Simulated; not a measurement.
Reactions of `N[Si](O)([SiH3])Cl`.

Isolated molecules relaxed with PBE0-D4/def2-TZVP; ΔE leaves out vibrations. CCSD(T)/CBS adds triple-zeta CCSD(T) − MP2 to the extrapolated MP2 energy (def2 sets, frozen cores). This one scheme is used for every species, atoms too. For atomizations the MP2-based limit and the directly extrapolated one differ by several kJ/mol either way, and by 10 to 25 for some Ge, Se and Sn compounds, so smaller differences from it don't rank the levels. Functionals use def2-TZVPP. No spin–orbit coupling; open shells (•) take unrestricted orbitals. Spin–orbit coupling would lower the free atoms: a little for Cl, O, Si. For Br, Se outer-core shells are correlated without core-valence functions, so the limit isn't a true one: a few kJ/mol of doubt a bond, and 10 to 20 or more in all where bonds break to atoms. Scalar relativity is left out up to krypton. One conformer a species, not always the lowest.

```csv
reaction,ωB97M-V (eV)
`N[Si](O)([SiH3])Cl` → `N[Si](O)Cl`• + `[SiH3]`•,3.49
`N[Si](O)([SiH3])Cl` + HBr → `O[Si]([SiH3])(Cl)Br` + NH₃,-0.39
`N[Si](O)([SiH3])Cl` + `O[SiH3]` → `N[Si]([SiH3])(Cl)O[SiH3]` + H₂O,-0.20
`N[Si](O)([SiH3])Cl` + NH₃ → `N[Si](N)(O)Cl` + SiH₄,-0.95
`N[Si](O)([SiH3])Cl` → `N[Si]O` + `[SiH3]Cl`,1.39
`N[Si](O)([SiH3])Cl` → Cl• + 6 H• + N• + O• + 2 Si•,38.77
`N[Si](O)([SiH3])Cl` + `O[SiH3]` → `N[Si](O)([SiH3])O[SiH3]` + HCl,-0.22
`N[Si](O)([SiH3])Cl` + H₂O → `O[Si](O)([SiH3])Cl` + NH₃,-0.51
`N[Si](O)([SiH3])Cl` → `N[SiH](O)Cl` + `[SiH2]`,2.27
`N[Si](O)([SiH3])Cl` + `CC[SeH]` → `CC[Se][SiH3]` + `N[SiH](O)Cl`,-0.72
```

Task: Give the CCSD(T)/CBS values in the same order. (Estimate.)

Result: The calculation gave: 3.47, -0.43, -0.26, -0.89, 1.50, 38.75, -0.26, -0.49, 2.34, -0.74 eV.

Largest T1 diagnostic: 0.015, for `[SiH3]`•.

Wall-clock times of runs on species here (2 to 15 atoms): PBE0-D4/def2-TZVPP single point (20 runs), 0.2 to 13 s each on 2 to 4 threads, plus one NVIDIA H100 GPU for 2 of the runs; PBE0-D4/def2-TZVP vibrational analysis (18 runs), 0.8 s to 4.7 min each on 2 to 4 threads. They ran on various AMD EPYC, Arm Neoverse and Intel Xeon processors (where recorded). Some hosts and some GPUs were shared, and the program was a development build.
